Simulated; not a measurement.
All-electron atom: neutral neon in [Ne].

All-electron calculation, non-relativistic Kohn-Sham, B86b exchange with PBE correlation, spin-polarised, spherical densities, point nucleus. Program: a radial shooting solver on a logarithmic mesh with Libxc functionals.

Energy parts (hartree):
total: -128.95040
kinetic: 128.64656
electron-nucleus: -311.00664
Hartree: 65.87282
exchange-correlation: -12.46314

Orbitals (lengths in bohr, moments of r in powers of bohr; <r^-3> diverges for s and p1/2; r(max) is where P^2 peaks):
orbital,occ.,eigenvalue (hartree),<r^2>,<r^-3>,<r>,r(max)
1s,2,-30.50876,0.03374,-,0.1582,0.1028
2s,2,-1.33465,0.9862,-,0.8985,0.6820
2p,6,-0.49183,1.296,11.25,0.9809,0.6220

The highest occupied level is 2p at -13.383 eV. Summed over all electrons, <r^2> = 9.816 bohr^2, which gives a Langevin (diamagnetic) susceptibility term of -7.77 x 10^-6 cm^3/mol.

Time and hardware: the run behind this took 0.07 s of wall time on one thread (processor not recorded).
